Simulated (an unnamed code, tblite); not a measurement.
Cost and result up the ladder for In(CNMe)H3 (C2H6InN) (10 atoms). Total charge 0; singlet. Geometry: r2SCAN-D4/def2-SVP.

Cartesian coordinates in Å:
```
In 1.260 1.593 1.682
C 0.115 0.142 0.152
N -0.445 -0.562 -0.593
C -1.119 -1.414 -1.493
H -0.464 -2.254 -1.769
H -1.392 -0.854 -2.399
H -2.031 -1.806 -1.020
H -0.035 2.734 1.889
H 2.576 2.011 0.626
H 1.534 0.410 2.925
```

The unnamed code on 4 threads of Arm Neoverse V2 on a shared host; xTB runs through tblite. Times are rough, summed over both states, and most runs start from the orbitals of an earlier one. PBE0-D4/def2-TZVP serves as the yardstick here, not as an exact answer. The other state is a triplet.

In the def2 sets In takes a core potential; there is no spin–orbit coupling. The xTB rows come from tblite. HOMO above LUMO, or a gap near zero within one spin, warns that the state may not be the lowest or that an electron is smeared out.

xTB has no spin-polarisation term.

```
                          level  functions  wall time  vertical triplet (eV)  difference from PBE0-D4/def2-TZVP (eV)                                  remarks
                          GFN1-xTB         33          –                   5.46                                   -0.26                                        –
                          GFN2-xTB         27          –                   4.97                                   -0.75                                        –
               PBE-D4/def2-TZVP        179      5.3 s                   5.33                                   -0.40  gap within one spin near zero (triplet)
PBE0-D4/def2-TZVP (with forces)        179       13 s                   5.72                                    0.00                                        –
            r2SCAN-D4/def2-TZVP        179       17 s                   5.49                                   -0.23                                        –
```

Wall times with 10 atoms in the input: PBE-D4/def2-TZVP single point in the unnamed code (2 runs), 1.4 to 4 s each on 4 threads; PBE0-D4/def2-TZVP single point in the unnamed code (2 runs), 2.6 to 10 s each on 4 threads; r2SCAN-D4/def2-TZVP single point in the unnamed code (2 runs), 2.8 to 15 s each on 4 threads. They ran on Arm Neoverse V2. The machines were shared with other jobs. The unnamed code was a development build.
